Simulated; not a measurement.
Reactions of C$_{2}$H$_{8}$BFSi, SMILES `B[SiH](C)CF`.

Program: an electronic-structure code. Geometries: PBE0-D4/def2-TZVP. ΔE: electronic, gas phase. CBS: MP2 limit from def2 TZ/QZ plus the TZ coupled-cluster correction, frozen cores. This one scheme is used for every species. DFT in def2-TZVPP. def2 core potentials past Kr. For Se, Sn outer-core shells are correlated without core-valence functions, which leaves a few kJ/mol of doubt a bond. Scalar relativity is left out up to krypton. One conformer a species, not always the lowest.

```tsv
reaction	MP2/CBS(def2) (eV)	CCSD/CBS(def2) (eV)	PBE-D4 (eV)
`B[SiH](C)CF` + H₂S → `C[SiH](S)CF` + BH₃	-1.01	-0.87	-0.79
`B[SiH](C)CF` + H₂O → `OCF` + `B[SiH2]C`	0.37	0.31	0.24
`B[SiH](C)CF` + `[Cl][SnH2][SeH]` → `C[Se][SnH2][Cl]` + `B[SiH2]CF`	0.48	0.50	0.48
`B[SiH](C)CF` + `CNBO` → `CNBOCF` + `B[SiH2]C`	0.40	0.35	0.34
`B[SiH](C)CF` + `C=[N][SnH3]` → `B[SiH](C)N=C` + `F[CH2][SnH3]`	-0.30	-0.30	-0.27
`B[SiH](C)CF` + `FCOC(F)F` → `C[SiH](F)CF` + `BCOC(F)F`	-2.44	-2.32	-2.10
`B[SiH](C)CF` + `CB(C)Cl` → `C[SiH](Cl)CF` + `BB(C)C`	-0.16	-0.15	-0.11
`B[SiH](C)CF` + `[SiH3]BOCS` → `B[SiH](C)B[SiH3]` + `FCOCS`	1.86	1.79	1.62
`B[SiH](C)CF` → `CB[SiH](C)F`	-2.80	-2.69	-2.55
`B[SiH](C)CF` + `[NH2][ZnH]` → `[BH2][Zn][NH2]` + `C[SiH2]CF`	-0.13	-0.09	-0.08
```

Give the CCSD(T)/CBS values in the same order. (An estimate is asked.)

The calculation gave: -0.88, 0.32, 0.49, 0.35, -0.29, -2.30, -0.13, 1.77, -2.68, -0.09 eV.

Largest T1 diagnostic: 0.016, for `[NH2][ZnH]`.

Wall times of runs on species here (3 to 15 atoms): PBE-D4/def2-TZVPP single point (28 runs), 0.2 to 3.5 s each; PBE0-D4/def2-TZVPP single point (28 runs), 0.2 to 4.2 s each; PBE0-D4/def2-TZVP vibrational analysis (21 runs), 0.8 s to 3.7 min each; CCSD(T)/def2-TZVPP single point (26 runs), 0.3 s to 8.8 min each. They ran on 2 to 4 threads of various AMD EPYC, Arm Neoverse and Intel Xeon processors (where recorded). Some hosts were shared, so the times are rough. The program was a development build.
